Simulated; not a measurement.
C$_{4}$H$_{12}$Cl$_{2}$Ga$_{2}$, singlet, geometry from GFN2-xTB (such geometries of metal compounds can be far from the true shape); the program with HF/6-31G**.

Input for the program:
Input:
```yaml
crystal:
  periodic: [false, false, false]
  atoms:
    - {symbol: Ga, position_ang: [1.69837342, -0.03679601, -0.00670503]}
    - {symbol: Ga, position_ang: [-1.69837342, 0.03679601, 0.00670503]}
    - {symbol: Cl, position_ang: [0.03461156, 1.59294870, -0.00245489]}
    - {symbol: C, position_ang: [2.45233246, -0.05309901, 1.87617664]}
    - {symbol: H, position_ang: [3.04544600, -0.95272704, 2.06073793]}
    - {symbol: H, position_ang: [1.63910002, -0.02799986, 2.60801407]}
    - {symbol: H, position_ang: [3.09646755, 0.81151486, 2.05661027]}
    - {symbol: C, position_ang: [2.43758086, -0.05313688, -1.89538195]}
    - {symbol: H, position_ang: [3.05304972, -0.93812240, -2.07676662]}
    - {symbol: H, position_ang: [3.05686215, 0.82680913, -2.08852664]}
    - {symbol: H, position_ang: [1.61821274, -0.05614940, -2.62073296]}
    - {symbol: Cl, position_ang: [-0.03461156, -1.59294870, 0.00245489]}
    - {symbol: C, position_ang: [-2.43758086, 0.05313688, 1.89538195]}
    - {symbol: H, position_ang: [-3.05686215, -0.82680913, 2.08852664]}
    - {symbol: H, position_ang: [-3.05304972, 0.93812240, 2.07676662]}
    - {symbol: H, position_ang: [-1.61821274, 0.05614940, 2.62073296]}
    - {symbol: C, position_ang: [-2.45233246, 0.05309901, -1.87617664]}
    - {symbol: H, position_ang: [-3.09646755, -0.81151486, -2.05661027]}
    - {symbol: H, position_ang: [-1.63910002, 0.02799986, -2.60801407]}
    - {symbol: H, position_ang: [-3.04544600, 0.95272704, -2.06073793]}
basis:
  gaussian:
    orbitals: 6-31G__.json
    fitting: {mean_field: cc-pVTZ-JKFIT}
hamiltonian:
  xc: hf
```
The basis file holds 6-31G** in the JSON format of the Basis Set Exchange.

Write the output that the program gives for this input, abridged.


```
Functional definition: HF
1332 factors; integrals over basis functions are off by at most 1.5e-1 eV
mean field evaluation 1: about -133971.9272 eV, gradient 3.9e1 eV
mean field evaluation 2: about -133975.4255 eV, gradient 1.6e1 eV
mean field evaluation 4: about -133976.0239 eV, gradient 1.7e0 eV
mean field evaluation 8: about -133976.0276 eV, gradient 1.9e-4 eV
mean field -133976.02760456 eV, -4923.5282022545 hartree, gradient 1.4e-5 eV, S^2 0.000000; 0 other end points of the search recorded, 0 dependent functions left out
reference -133976.02760456 eV, -4923.5282022545 hartree; 66, 66 occupied and 162, 162 virtual orbitals, 1332 factors
Total energy: -133976.02760456 eV, -4923.5282022545 hartree
```
